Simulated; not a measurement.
System: C4H5GeO, net charge 0, doublet state. It need not be the lowest isomer of its formula. 
Coordinates optimised at B3LYP-D3(BJ)/def2-TZVP:
SMILES: [c]1c[c]([GeH3])oc1
```xyz
11

Ge     1.5016    -0.0882     0.0458
C     -0.4242     0.1533    -0.0391
C     -1.2000     1.2537    -0.2780
C     -2.5312     0.7765    -0.2053
C     -2.5301    -0.5419     0.0637
O     -1.2244    -0.9472     0.1706
H      1.9547    -1.0987    -1.0196
H      1.9092    -0.5975     1.4372
H      2.1291     1.2867    -0.2231
H     -0.8528     2.2530    -0.4754
H     -3.2843    -1.2938     0.2031
```
Charge 0, spin multiplicity 2.

Total electronic energies in hartree. Correlated levels leave the core frozen unless marked. Open shells are spin-unrestricted. Spin-orbit coupling is left out. The frozen core is the preceding noble-gas configuration, with the filled d and f shells of earlier blocks. No relativistic terms. Basis-set limits of correlation are two-point, X^-3; Hartree-Fock from the larger set.

The UHF reference is spin-contaminated (<S^2> 0.35 over the pure value in the largest basis). 

| level | program | energy (Eh) |
|---|---|---|
| HF/STO-3G | unnamed code | -2278.04997 |
| HF/6-31G | unnamed code | -2304.04638 |
| PBE-D3(BJ)/def2-TZVPD | unnamed code + dftd3 | -2307.03060 |
| BLYP-D4/def2-TZVPD | unnamed code + dftd4 | -2307.61604 |
| r2SCAN/def2-TZVPD | unnamed code | -2307.48314 |
| PBE0-D4/def2-TZVP | unnamed code + dftd4 | -2307.09318 |
| BHLYP/def2-TZVPD | unnamed code | -2307.45692 |
| HSE06-D4/def2-TZVPD | unnamed code + dftd4 | -2307.08231 |
| HSE06/def2-TZVPD | unnamed code | -2307.07441 |
| LC-wPBE-D3(BJ)/def2-TZVPD | unnamed code + dftd3 | -2307.19118 |
| LC-wPBE-D4/def2-TZVPD | unnamed code + dftd4 | -2307.19309 |
| B2GP-PLYP-D3(BJ)/def2-TZVPD | unnamed code + dftd3 | -2306.82100 |
| B2PLYP-D4/def2-TZVPD | unnamed code + dftd4 | -2307.01703 |
| B2PLYP/def2-TZVPD | unnamed code | -2307.01001 |
| MP2/STO-3G | unnamed code | -2278.30690 |
| MP2/6-31G | unnamed code | -2304.52504 |
| MP2/cc-pVDZ | unnamed code | -2305.22743 |
| SCS-MP2/cc-pVDZ | unnamed code | -2305.20929 |
| SCS-MP2/cc-pVQZ | unnamed code | -2305.61199 |
| CCSD/6-31G | unnamed code | -2304.58827 |
| CCSD/cc-pVDZ | unnamed code | -2305.29074 |
| CCSD/CBS(cc-pVTZ,cc-pVQZ) | unnamed code | -2305.7015 |
| CCSD(T)/CBS(cc-pVTZ,cc-pVQZ) | unnamed code | -2305.7583 |

Totals of different functionals don't rank their quality; only differences between species are comparable.
